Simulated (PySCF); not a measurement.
**Ionisation energy of Ds⁹⁷⁺ by level of theory**

Ds⁹⁷⁺ [Ne] 3s2 3p1 (2P) → Ds⁹⁸⁺ [Ne] 3s2 (1S), as a difference of total energies. All numbers are calculated (PySCF 2.14, scalar relativity by spin-free X2C-1e, in an even-tempered Gaussian basis (16 s from 41 bohr⁻², ratio 2.5; 13 p from 54 bohr⁻², ratio 2.5; 4 d from 200 bohr⁻², ratio 2.7; 4 f from 300 bohr⁻², ratio 2.7)). Correlated levels: outer shells: 1s2 frozen; virtual orbitals above 40 to 60 times the deepest correlated orbital energy dropped. The calculations carry no spin-orbit coupling.

```
                method  ionisation energy (eV)
                   UHF                 16631.8
    MP2 (outer shells)                 16632.8
SCS-MP2 (outer shells)                 16632.7
   CCSD (outer shells)                 16632.8
CCSD(T) (outer shells)                 16632.8
```

A first-order spin-orbit estimate (lowest level to lowest level, LS coupling) adds 1489.9 eV.

Breit and QED terms and the two-electron picture change are absent.

First order in ζ underestimates the shift of j = l − 1/2 levels at high Z.

For comparison: 18600 ± 400 eV (theoretical estimate listed by NIST; NIST Atomic Spectra Database, ionization energies).
